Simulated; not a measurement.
The multiplicity was assumed; other spin states weren't computed.

Species: C13H18AlClTi with the pieces (SMILES) c1cc[cH-]c1 (charge 0, multiplicity 1).

These are r2SCAN-D4/def2-SVP values and carry that method's errors. No frequencies were computed at this level.

Input:
```yaml
crystal:
  periodic: [false, false, false]
  atoms:
    - { symbol: Ti, position_ang: [-0.701551, -0.039442, 0.061627] }
    - { symbol: C, position_ang: [-2.532165, 0.780006, 1.339438] }
    - { symbol: C, position_ang: [-2.585765, -0.626337, 1.454676] }
    - { symbol: C, position_ang: [-1.420018, -1.055269, 2.103553] }
    - { symbol: C, position_ang: [-0.639003, 0.081557, 2.400665] }
    - { symbol: C, position_ang: [-1.334271, 1.220436, 1.936403] }
    - { symbol: H, position_ang: [-3.332188, 1.425702, 0.997994] }
    - { symbol: H, position_ang: [-3.428602, -1.251401, 1.18825] }
    - { symbol: H, position_ang: [-1.201036, -2.070515, 2.410659] }
    - { symbol: H, position_ang: [0.277632, 0.086645, 2.97688] }
    - { symbol: H, position_ang: [-1.083766, 2.252289, 2.144993] }
    - { symbol: C, position_ang: [-0.437421, 0.114269, -2.287785] }
    - { symbol: C, position_ang: [-0.718871, -1.24128, -2.055364] }
    - { symbol: C, position_ang: [-2.003306, -1.334391, -1.491891] }
    - { symbol: C, position_ang: [-2.544696, -0.034746, -1.427861] }
    - { symbol: C, position_ang: [-1.565609, 0.871678, -1.88291] }
    - { symbol: H, position_ang: [0.43687, 0.499225, -2.794338] }
    - { symbol: H, position_ang: [-0.087447, -2.075431, -2.330833] }
    - { symbol: H, position_ang: [-2.535484, -2.255037, -1.285237] }
    - { symbol: H, position_ang: [-3.572762, 0.210023, -1.19328] }
    - { symbol: H, position_ang: [-1.718553, 1.930166, -2.059222] }
    - { symbol: Al, position_ang: [2.268659, 0.042482, -0.0215] }
    - { symbol: C, position_ang: [0.750101, 1.410885, -0.017253] }
    - { symbol: Cl, position_ang: [0.943256, -1.647252, 0.350555] }
    - { symbol: H, position_ang: [0.873376, 2.040004, 0.875729] }
    - { symbol: H, position_ang: [0.744633, 2.090011, -0.879261] }
    - { symbol: C, position_ang: [3.335987, 0.099465, 1.682081] }
    - { symbol: H, position_ang: [2.803871, 0.396969, 2.592234] }
    - { symbol: H, position_ang: [3.816731, -0.859103, 1.906364] }
    - { symbol: H, position_ang: [4.151786, 0.817182, 1.559538] }
    - { symbol: C, position_ang: [3.092169, -0.405237, -1.800862] }
    - { symbol: H, position_ang: [4.018755, -0.955179, -1.60168] }
    - { symbol: H, position_ang: [2.525859, -1.014345, -2.513243] }
    - { symbol: H, position_ang: [3.402728, 0.49577, -2.33912] }
basis:
  gaussian: { orbitals: def2-svp }
hamiltonian:
  xc: r2scan
  dispersion: d4
relax:
  max_steps: 150
```

Output:

```
[...]
3866 factors; their error is unknown
mean field evaluation 1: about -55945.9353 eV, gradient 1.2e2 eV
mean field evaluation 2: about -55482.8760 eV, gradient 4.5e2 eV
mean field evaluation 4: about -55880.8673 eV, gradient 2.6e2 eV
mean field evaluation 8: about -55984.1981 eV, gradient 5.4e-1 eV
mean field -55984.19870199 eV, -2057.3813548452 hartree, gradient 1.9e-5 eV, S^2 0.000000; 0 other end points of the search recorded, 0 dependent functions left out
reference -55984.19872643 eV, -2057.3813557434 hartree; 74, 74 occupied and 265, 265 virtual orbitals, 3866 factors
relax step   1: F+E_penalty+E_count = -55984.59302843 eV  Δ(F+E_penalty+E_count) = +0.000e0 eV  max|allowed force component| = 2.557e0 eV/Å  Δτ_max = 0.0000 Å  (53 SCF iters, accepted)
these checks for a lower state are left out or cut short: starts, cluster_reference, orbital_swaps, neighbouring_geometries, increment
3866 factors; their error is unknown
mean field evaluation 16: about -55984.7582 eV, gradient 5.4e-1 eV
mean field -55984.75876642 eV, -2057.4019368336 hartree, gradient 1.5e-5 eV, S^2 0.000000; 0 other end points of the search recorded, 0 dependent functions left out
reference -55984.75878927 eV, -2057.4019376731 hartree; 74, 74 occupied and 265, 265 virtual orbitals, 3866 factors
relax step   2: F+E_penalty+E_count = -55985.15151830 eV  Δ(F+E_penalty+E_count) = -5.585e-1 eV  max|allowed force component| = 9.515e-1 eV/Å  Δτ_max = 0.1921 Å  (44 SCF iters, accepted)
these checks for a lower state are left out or cut short: starts, cluster_reference, orbital_swaps, neighbouring_geometries, increment
3866 factors; their error is unknown
mean field -55984.85658475 eV, -2057.4055315907 hartree, gradient 1.4e-5 eV, S^2 0.000000; 0 other end points of the search recorded, 0 dependent functions left out
reference -55984.85660836 eV, -2057.4055324586 hartree; 74, 74 occupied and 265, 265 virtual orbitals, 3866 factors
relax step   3: F+E_penalty+E_count = -55985.24859820 eV  Δ(F+E_penalty+E_count) = -9.708e-2 eV  max|allowed force component| = 3.400e-1 eV/Å  Δτ_max = 0.0813 Å  (37 SCF iters, accepted)
these checks for a lower state are left out or cut short: starts, cluster_reference, orbital_swaps, neighbouring_geometries, increment
3866 factors; their error is unknown
mean field evaluation 32: about -55984.8740 eV, gradient 3.0e-3 eV
mean field -55984.87404469 eV, -2057.4061732319 hartree, gradient 1.5e-5 eV, S^2 0.000000; 0 other end points of the search recorded, 0 dependent functions left out
reference -55984.87406835 eV, -2057.4061741012 hartree; 74, 74 occupied and 265, 265 virtual orbitals, 3866 factors
relax step   4: F+E_penalty+E_count = -55985.26714787 eV  Δ(F+E_penalty+E_count) = -1.855e-2 eV  max|allowed force component| = 1.123e-1 eV/Å  Δτ_max = 0.0846 Å  (37 SCF iters, accepted)
these checks for a lower state are left out or cut short: starts, cluster_reference, orbital_swaps, neighbouring_geometries, increment
3866 factors; their error is unknown
mean field -55984.87713076 eV, -2057.4062866429 hartree, gradient 1.5e-5 eV, S^2 0.000000; 0 other end points of the search recorded, 0 dependent functions left out
reference -55984.87715446 eV, -2057.4062875136 hartree; 74, 74 occupied and 265, 265 virtual orbitals, 3866 factors
relax step   5: F+E_penalty+E_count = -55985.26976619 eV  Δ(F+E_penalty+E_count) = -2.618e-3 eV  max|allowed force component| = 5.715e-2 eV/Å  Δτ_max = 0.0445 Å  (38 SCF iters, accepted)
these checks for a lower state are left out or cut short: starts, cluster_reference, orbital_swaps, neighbouring_geometries, increment
3866 factors; their error is unknown
mean field -55984.87891361 eV, -2057.4063521614 hartree, gradient 1.5e-5 eV, S^2 0.000000; 0 other end points of the search recorded, 0 dependent functions left out
reference -55984.87893729 eV, -2057.4063530314 hartree; 74, 74 occupied and 265, 265 virtual orbitals, 3866 factors
relax step   6: F+E_penalty+E_count = -55985.27153187 eV  Δ(F+E_penalty+E_count) = -1.766e-3 eV  max|allowed force component| = 3.521e-2 eV/Å  Δτ_max = 0.0467 Å  (37 SCF iters, accepted)
these checks for a lower state are left out or cut short: starts, cluster_reference, orbital_swaps, neighbouring_geometries, increment
3866 factors; their error is unknown
mean field -55984.88041485 eV, -2057.4064073308 hartree, gradient 1.2e-5 eV, S^2 0.000000; 0 other end points of the search recorded, 0 dependent functions left out
reference -55984.88043847 eV, -2057.4064081990 hartree; 74, 74 occupied and 265, 265 virtual orbitals, 3866 factors
relax step   7: F+E_penalty+E_count = -55985.27304551 eV  Δ(F+E_penalty+E_count) = -1.514e-3 eV  max|allowed force component| = 7.405e-2 eV/Å  Δτ_max = 0.0867 Å  (37 SCF iters, accepted)
these checks for a lower state are left out or cut short: starts, cluster_reference, orbital_swaps, neighbouring_geometries, increment
3866 factors; their error is unknown
mean field -55984.88117015 eV, -2057.4064350876 hartree, gradient 1.5e-5 eV, S^2 0.000000; 0 other end points of the search recorded, 0 dependent functions left out
reference -55984.88119377 eV, -2057.4064359555 hartree; 74, 74 occupied and 265, 265 virtual orbitals, 3866 factors
relax step   8: F+E_penalty+E_count = -55985.27376482 eV  Δ(F+E_penalty+E_count) = -7.193e-4 eV  max|allowed force component| = 5.407e-2 eV/Å  Δτ_max = 0.0327 Å  (37 SCF iters, accepted)
these checks for a lower state are left out or cut short: starts, cluster_reference, orbital_swaps, neighbouring_geometries, increment
3866 factors; their error is unknown
mean field evaluation 64: about -55985.0625 eV, gradient 5.8e-2 eV
mean field -55984.88205874 eV, -2057.4064677428 hartree, gradient 1.5e-5 eV, S^2 0.000000; 0 other end points of the search recorded, 0 dependent functions left out
reference -55984.88208236 eV, -2057.4064686107 hartree; 74, 74 occupied and 265, 265 virtual orbitals, 3866 factors
relax step   9: F+E_penalty+E_count = -55985.27449670 eV  Δ(F+E_penalty+E_count) = -7.319e-4 eV  max|allowed force component| = 5.746e-2 eV/Å  Δτ_max = 0.0847 Å  (36 SCF iters, accepted)
these checks for a lower state are left out or cut short: starts, cluster_reference, orbital_swaps, neighbouring_geometries, increment
3866 factors; their error is unknown
mean field -55984.88280676 eV, -2057.4064952321 hartree, gradient 1.5e-5 eV, S^2 0.000000; 0 other end points of the search recorded, 0 dependent functions left out
reference -55984.88283039 eV, -2057.4064961004 hartree; 74, 74 occupied and 265, 265 virtual orbitals, 3866 factors
relax step  10: F+E_penalty+E_count = -55985.27513961 eV  Δ(F+E_penalty+E_count) = -6.429e-4 eV  max|allowed force component| = 4.968e-2 eV/Å  Δτ_max = 0.0163 Å  (38 SCF iters, accepted)
these checks for a lower state are left out or cut short: starts, cluster_reference, orbital_swaps, neighbouring_geometries, increment
3866 factors; their error is unknown
mean field -55984.88302018 eV, -2057.4065030748 hartree, gradient 1.5e-5 eV, S^2 0.000000; 0 other end points of the search recorded, 0 dependent functions left out
reference -55984.88304379 eV, -2057.4065039427 hartree; 74, 74 occupied and 265, 265 virtual orbitals, 3866 factors
relax step  11: F+E_penalty+E_count = -55985.27539071 eV  Δ(F+E_penalty+E_count) = -2.511e-4 eV  max|allowed force component| = 3.158e-2 eV/Å  Δτ_max = 0.0120 Å  (39 SCF iters, accepted)
these checks for a lower state are left out or cut short: starts, cluster_reference, orbital_swaps, neighbouring_geometries, increment
3866 factors; their error is unknown
mean field -55984.88321477 eV, -2057.4065102259 hartree, gradient 1.5e-5 eV, S^2 0.000000; 0 other end points of the search recorded, 0 dependent functions left out
reference -55984.88323838 eV, -2057.4065110938 hartree; 74, 74 occupied and 265, 265 virtual orbitals, 3866 factors
relax step  12: F+E_penalty+E_count = -55985.27556611 eV  Δ(F+E_penalty+E_count) = -1.754e-4 eV  max|allowed force component| = 9.110e-3 eV/Å  Δτ_max = 0.0165 Å  (37 SCF iters, accepted)
these checks for a lower state are left out or cut short: starts, cluster_reference, orbital_swaps, neighbouring_geometries, increment
3866 factors; their error is unknown
mean field evaluation 96: about -55984.8833 eV, gradient 1.5e-5 eV
mean field -55984.88334523 eV, -2057.4065150203 hartree, gradient 1.5e-5 eV, S^2 0.000000; 0 other end points of the search recorded, 0 dependent functions left out
reference -55984.88336884 eV, -2057.4065158881 hartree; 74, 74 occupied and 265, 265 virtual orbitals, 3866 factors
relax step  13: F+E_penalty+E_count = -55985.27566695 eV  Δ(F+E_penalty+E_count) = -1.008e-4 eV  max|allowed force component| = 9.188e-3 eV/Å  Δτ_max = 0.0223 Å  (38 SCF iters, accepted)
these checks for a lower state are left out or cut short: starts, cluster_reference, orbital_swaps, neighbouring_geometries, increment
3866 factors; their error is unknown
mean field -55984.88343809 eV, -2057.4065184330 hartree, gradient 1.5e-5 eV, S^2 0.000000; 0 other end points of the search recorded, 0 dependent functions left out
reference -55984.88346171 eV, -2057.4065193008 hartree; 74, 74 occupied and 265, 265 virtual orbitals, 3866 factors
relax step  14: F+E_penalty+E_count = -55985.27571250 eV  Δ(F+E_penalty+E_count) = -4.554e-5 eV  max|allowed force component| = 9.878e-3 eV/Å  Δτ_max = 0.0206 Å  (38 SCF iters, accepted)
3866 factors; their error is unknown
mean field -55984.88343809 eV, -2057.4065184330 hartree, gradient 2.6e-5 eV, S^2 0.000000; 1 other end points of the search recorded, 0 dependent functions left out
reference -55984.88346171 eV, -2057.4065193008 hartree; 74, 74 occupied and 265, 265 virtual orbitals, 3866 factors
Total energy: -55985.27573611 eV, -2057.4209351192 hartree
Atom 0 at    -0.794454    -0.125624     0.041135 Å, force    -0.000971     0.001340     0.001021 eV/Å
Atom 1 at    -2.535330     0.744960     1.388680 Å, force    -0.001158     0.000886    -0.000742 eV/Å
Atom 2 at    -2.582983    -0.675502     1.527728 Å, force    -0.001995    -0.001170    -0.001935 eV/Å
Atom 3 at    -1.389789    -1.087653     2.152873 Å, force    -0.000480    -0.001973     0.003152 eV/Å
Atom 4 at    -0.593385     0.066689     2.395024 Å, force     0.002001     0.001851     0.000392 eV/Å
Atom 5 at    -1.318392     1.201066     1.949818 Å, force     0.001093     0.002274     0.001713 eV/Å
Atom 6 at    -3.314688     1.378922     0.968027 Å, force     0.000070    -0.000803     0.000444 eV/Å
Atom 7 at    -3.393719    -1.324978     1.197970 Å, force     0.000018     0.000243    -0.000076 eV/Å
Atom 8 at    -1.097085    -2.115666     2.362432 Å, force    -0.000107     0.000757     0.000599 eV/Å
Atom 9 at     0.404235     0.072547     2.833848 Å, force    -0.000077    -0.001179    -0.000587 eV/Å
Atom 10 at    -1.000989     2.239295     2.014192 Å, force    -0.000385    -0.000014    -0.000399 eV/Å
Atom 11 at    -0.443700    -0.003284    -2.333944 Å, force     0.008511     0.001815    -0.002137 eV/Å
Atom 12 at    -0.883985    -1.318655    -2.061086 Å, force     0.006306    -0.007249    -0.002501 eV/Å
Atom 13 at    -2.186603    -1.245966    -1.511804 Å, force    -0.008393    -0.003612     0.004158 eV/Å
Atom 14 at    -2.570445     0.126634    -1.489880 Å, force    -0.008216    -0.000275     0.000848 eV/Å
Atom 15 at    -1.488691     0.895553    -1.984430 Å, force     0.002158     0.009878    -0.001622 eV/Å
Atom 16 at     0.535567     0.271244    -2.723674 Å, force    -0.002014    -0.000513     0.000885 eV/Å
Atom 17 at    -0.296085    -2.225782    -2.191120 Å, force    -0.000876     0.001728     0.000496 eV/Å
Atom 18 at    -2.794854    -2.091678    -1.190905 Å, force     0.001826     0.001782    -0.000506 eV/Å
Atom 19 at    -3.535971     0.512776    -1.167625 Å, force     0.002116    -0.001701    -0.001118 eV/Å
Atom 20 at    -1.461242     1.980404    -2.079314 Å, force     0.000046    -0.002229     0.000420 eV/Å
Atom 21 at     2.228049    -0.034138     0.020518 Å, force    -0.002388    -0.003151     0.000065 eV/Å
Atom 22 at     0.647815     1.311594    -0.048899 Å, force    -0.002457     0.001006    -0.000441 eV/Å
Atom 23 at     0.926793    -1.964204     0.321945 Å, force     0.003899     0.001493    -0.003865 eV/Å
Atom 24 at     0.874048     1.956690     0.816050 Å, force    -0.000189    -0.000366     0.000492 eV/Å
Atom 25 at     0.847075     1.883601    -0.970491 Å, force     0.000411     0.000797     0.000376 eV/Å
Atom 26 at     3.303344     0.175581     1.659224 Å, force     0.005522    -0.003591     0.003933 eV/Å
Atom 27 at     2.716060     0.215357     2.592388 Å, force     0.000872     0.001998    -0.001852 eV/Å
Atom 28 at     4.023021    -0.655471     1.768377 Å, force    -0.002342     0.004027    -0.000195 eV/Å
Atom 29 at     3.900707     1.104818     1.619750 Å, force    -0.001636    -0.002215    -0.000310 eV/Å
Atom 30 at     3.160689    -0.277545    -1.702709 Å, force     0.003957    -0.005738    -0.002300 eV/Å
Atom 31 at     4.111974    -0.819564    -1.554478 Å, force    -0.004811     0.003408    -0.000972 eV/Å
Atom 32 at     2.582181    -0.858246    -2.441873 Å, force     0.002181     0.002930     0.000761 eV/Å
Atom 33 at     3.420731     0.686027    -2.177747 Å, force    -0.002494    -0.002434     0.001804 eV/Å
Dipole moment:    -0.891697     0.173478    -0.037461 e Å
```

Cost: very roughly 22 core-minutes.
